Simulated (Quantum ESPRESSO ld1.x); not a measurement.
The neptunium ion Np4+, 89 electrons, occupied as [Rn] 6d1 7s2 (not the ground configuration). Method: Dirac Kohn-Sham, revPBE, spin-unpolarised, spherical densities, point nucleus; open shells are shared between the two j in proportion to 2j + 1; computed with ld1.x of Quantum ESPRESSO 7.5.

Radial electron density D(r) = 4 pi r^2 rho(r):

```
   r/bohr * D(r) (the largest magnitude, 178, reaches the edge; | marks zero)
0.0006282 |   *
0.0008583 |     *
 0.001163 |        *
 0.001576 |            *
 0.002154 |                  *
 0.002919 |                         *
 0.003956 |                                *
 0.005404 |                                       *
 0.007324 |                                           *
  0.01001 |                                           *
  0.01356 |                                        *
  0.01838 |                                      *
  0.02511 |                                           *
  0.03403 |                                                    *
  0.04649 |                                                      *
    0.063 |                                              *
  0.08538 |                                              *
   0.1166 |                                                     *
   0.1581 |                                          *
   0.2143 |                                 *
   0.2927 |                                      *
   0.3967 |                         *
   0.5419 |             *
   0.7345 |          *
   0.9954 |     *
     1.36 |  *
    1.843 | *
    2.498 |*
    3.412 *
    4.625 *
    6.318 *
```

D(r) has 4 maxima, at r = 0.00859, 0.0416, 0.116, 0.286 bohr, and minima at 0.0178, 0.0728, 0.204 bohr, inside which lie 2.08, 10.85, 30.05 electrons.

Timing: the run behind this needed 1.7 s on one thread (processor not recorded).
